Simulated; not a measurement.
The numbers below are computed, except where a source is named.
Fr76+, configuration [Ne] 3s1.

Code: a radial shooting solver on a logarithmic mesh with Libxc functionals. Model: scalar-relativistic Kohn-Sham, BLYP, spin-polarised, spherical densities, finite nucleus; open shells are filled with parallel spins first (spin-orbit coupling, left out, can overturn this in heavy ions); Fermi nuclear charge, rms radius 5.6951 fm.

Energy parts (eV):
| part | energy |
|---|---|
| total | -443467.52 |
| kinetic | 534861.78 |
| electron-nucleus | -1002674.00 |
| Hartree | 29105.67 |
| exchange-correlation | -4760.96 |

Orbitals (lengths in bohr, moments of r in powers of bohr; <r^-3> diverges for s and p1/2):
| orbital | occ. | eigenvalue (eV) | <r^4> | <r^-3> | <r^2> |
|---|---|---|---|---|---|
| 1s up | 1 | -108754.8 | 2.613e-07 | - | 0.0003051 |
| 1s down | 1 | -108749.0 | 2.613e-07 | - | 0.0003051 |
| 2s up | 1 | -25573.49 | 0.00003452 | - | 0.004473 |
| 2s down | 1 | -25567.33 | 0.00003446 | - | 0.004470 |
| 2p up | 3 | -22758.55 | 0.00002913 | 38820 | 0.003854 |
| 2p down | 3 | -22752.83 | 0.00002908 | 38840 | 0.003852 |
| 3s up | 1 | -10556.07 | 0.0009103 | - | 0.02493 |
| 3s down | 0 | -10524.29 | 0.0009168 | - | 0.02498 |
| 3p up | 0 | -9737.953 | 0.0009512 | 11350 | 0.02508 |
| 3p down | 0 | -9707.670 | 0.0009603 | 11360 | 0.02515 |
| 3d up | 0 | -9171.753 | 0.0006229 | 1380 | 0.01952 |
| 3d down | 0 | -9146.721 | 0.0006259 | 1385 | 0.01952 |
| 4s up | 0 | -5684.334 | 0.009759 | - | 0.08430 |

The highest occupied level is 3s up at -10556.1 eV. The spin density at the nucleus is 78024 e/bohr^3 (1s 216, 2s -27, 3s 77836). Summed over all electrons, <r^2> = 0.05760 bohr^2, which gives a Langevin (diamagnetic) susceptibility term of -0.0456 x 10^-6 cm^3/mol. The density falls to 0.001 e/bohr^3 at r = 0.42 bohr. For comparison, the ionisation energy in NIST's Atomic Spectra Database is 10590 eV (theoretical). In exact Kohn-Sham theory the highest level is minus the ionisation energy, but local and semilocal functionals leave it too shallow, through self-interaction and a potential that decays too fast; potentials with the right tail come closer. The electron density at the nucleus is 4.387e+06 e/bohr^3 (large components only). Spin moment in Bohr magnetons: 1.

The calculation behind this took 0.12 s of wall time on one thread (processor not recorded).
